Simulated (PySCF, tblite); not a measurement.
Isomers of C3H10FSi2 (doublet state), one GFN2-xTB conformer each. Single-point energies are computed at B3LYP/pcH-1 (PySCF, gas phase, no added dispersion term), electronic only. GFN2-xTB treats the open shell by occupation alone, and not every SCF solution was tested for stability.

Task: Rank them by B3LYP/pcH-1 energy, lowest first (kcal/mol).
A. `[F:1][CH2:2][C@H:3]([SiH3:4])[CH:5][SiH3:6]` (doublet state) with F1–C2–C3–Si4 -56°, C2–C3–C5–Si6 25°
B. `[CH3:1][SiH2:2][CH2:3][C:4]([F:5])[SiH3:6]` (doublet state) with C1–Si2–C3–C4 67°, Si2–C3–C4–F5 78°
C. `[F:1][CH2:2][C:3]([SiH3:4])[CH2:5][SiH3:6]` (doublet state) with F1–C2–C3–Si4 -159°, C2–C3–C5–Si6 76°

Result: B (0.0), C (10.6), A (14.8).

Neighbours under 5.0 kcal/mol apart (FC[C]([SiH3])C[SiH3] and FC[C@H]([SiH3])[CH][SiH3]) can change places with a better method, another conformer or zero-point energy. GFN2-xTB itself gives, in the same order: 4.1, 0.0, 3.8. GFN2-xTB puts FC[C]([SiH3])C[SiH3] lowest instead; measured from each level's own lowest isomer, the values differ by up to 11.0 kcal/mol (FC[C@H]([SiH3])[CH][SiH3]: 3.8 against 14.8).

Task: What happens when harmonic zero-point energies from GFN2-xTB frequencies are added?

Result: 
```
                   SMILES  ZPE (kcal/mol)  electronic (kcal/mol)  with ZPE (kcal/mol)
     C[SiH2]C[C](F)[SiH3]            69.3                    0.0                  0.0
     FC[C]([SiH3])C[SiH3]            68.4                   10.6                  9.6
FC[C@H]([SiH3])[CH][SiH3]            68.4                   14.8                 13.8
```

The zero-point energies span 0.9 kcal/mol. The order is unchanged.

Wall time of the runs with 16 atoms in the input: PySCF (3 runs), 75 to 81 s each. They ran on one thread of Arm Neoverse V2. Each time covers all that its run computed. The hosts were shared with other jobs, which can slow a run.
